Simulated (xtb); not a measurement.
CF3O2S, SMILES O=[S](=O)C(F)(F)F (connectivity only; charge and spin as stated), charge -1, multiplicity 1. All values are semi-empirical tight-binding results from xtb (GFN2-xTB unless named), good for trends rather than for accurate numbers. The structure is a stationary point at GFN2-xTB. The spin state was assumed, not searched. The isomer is the one that the SMILES or the coordinates give; other isomers of the formula were not compared.

Computed properties:
- point group as xtb finds it: Cs
- orbital gap: 4.49 eV
- zero-point energy: 12.1 kcal/mol
- G − E(el) at 298.15 K (modified RRHO): -8.6 kcal/mol
- static polarisability (D4 model): 51.5 bohr³
- solvation energy, GFN2-xTB/ALPB(water): -59.9 kcal/mol
- solvation energy, GFN2-xTB/ALPB(ch2cl2): -52.2 kcal/mol
